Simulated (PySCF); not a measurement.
## Telling isomers of C₉H₁₅B apart by NMR

How the numbers were obtained: NMR shieldings at PBE0/pcSseg-1/GIAO, geometry from PBE0-D3(BJ)/def2-SVP, in PySCF 2.14 (equivalent nuclei averaged, one conformer, no solvent model, non-relativistic Hamiltonian).

δ = σ(ref) − σ, references computed at the same level: 1H (σ = 31.27 ppm), 13C (σ = 184.41 ppm) against TMS. Where no couplings were computed, multiplicities follow the n + 1 count of equivalent neighbours, and m marks all less simple cases (inequivalent or close neighbours, rings, F or P nearby). Carbons bonded to boron are broad in practice. Shifts are as computed. Against solution values, carbons near 30 ppm lie about +2 ppm off and those near 130 ppm about +5 ppm. Of 1309 compounds with measured shifts, 239 miss one by over three times the rms of a fit or turn the order of signals round; such compounds aren't used in these exercises.

(1) Tabulate the signals of `C1CC1B(C1CC1)C1CC1`, `C1B2C[C@H]3C[C@@H]1C[C@@H](C2)C3` and their relative energies.

(2) What is the quickest way to tell C1CC1B(C1CC1)C1CC1 from C1B2C[C@H]3C[C@@H]1C[C@@H](C2)C3?

## Answers

(1) 
```json
{"SMILES": "C1CC1B(C1CC1)C1CC1", "carbon types": "3×CH 6×CH2", "δC": "8.5, 4.4", "δH": "0.75 (m, 6H), 0.74 (m, 6H), -0.28 (m, 3H)", "E rel. (kcal/mol)": "59.0"}
{"SMILES": "C1B2C[C@H]3C[C@@H]1C[C@@H](C2)C3", "carbon types": "3×CH 6×CH2", "δC": "49.0, 42.0, 40.8", "δH": "2.70 (m, 3H), 1.73 (m, 6H), 1.51 (m, 3H), 1.37 (m, 3H)", "E rel. (kcal/mol)": "0.0"}
```

Energies are electronic energies at PBE0/pcSseg-1 on these geometries, without zero-point or thermal terms, each for the one conformer computed, which needn't be the lowest.

(2) Count the carbon signals: 2 against 3. The first has a three-membered-ring carbon (CH) at 4.4 ppm, the second an sp3 CH in a ring at 49.0 ppm. Their most deshielded carbons lie at 8.5 and 49.0 ppm. In the proton spectra the most deshielded non-exchanging signals are 0.75 (m, 6H) and 2.70 (m, 3H).

Time and hardware: of two timed runs behind this (PBE0/pcSseg-1 NMR shielding; inputs of 25 atoms), the shorter took 67 s of wall time and the longer 68 s, on one thread of Arm Neoverse V1 or Arm Neoverse V2. The hosts were shared, so the times are rough.
